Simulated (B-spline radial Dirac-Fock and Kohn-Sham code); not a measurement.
**X-ray scattering factor of Ta¹⁷⁺**

System: Ta¹⁷⁺ in the configuration [Kr] 4d10 4f10.

The computed values come from a radial finite-basis atomic code: configuration-average Dirac-Fock orbitals. f₀ is the Fourier transform of the spherical electron density, S the Waller-Hartree incoherent function, and s = sin θ/λ. The electron scattering factor follows from the Mott-Bethe formula f_e = 0.023934 Å⁻¹·(Z − f₀)/s².

```tsv
s (Å⁻¹)	f₀	S	f_e (Å)
0	56.000	0.000	–
0.1	55.339	0.515	42.270
0.12	55.052	0.736	29.831
0.14	54.716	0.993	22.327
0.17	54.124	1.443	15.632
0.21	53.179	2.150	10.757
0.25	52.072	2.963	8.014
0.31	50.149	4.338	5.691
0.37	47.974	5.842	4.375
0.45	44.807	7.949	3.332
0.55	40.655	10.600	2.559
0.67	35.761	13.648	1.985
0.81	30.611	16.923	1.546
0.98	25.543	20.500	1.183
1.2	20.940	24.612	0.865
1.45	17.705	28.704	0.629
1.76	15.218	32.943	0.446
2.14	12.890	36.923	0.314
2.6	10.330	40.385	0.222
3.15	7.859	43.356	0.157
3.83	5.988	46.031	0.109
4.65	4.879	48.370	0.075
5.65	4.066	50.387	0.052
```

f₀ starts at the number of electrons, 56, and has fallen to half at s ≈ 0.90 Å⁻¹. The sum of ⟨r²⟩ over the electrons is 9.060 bohr². For an ion f_e diverges as s goes to zero, because of the net charge.
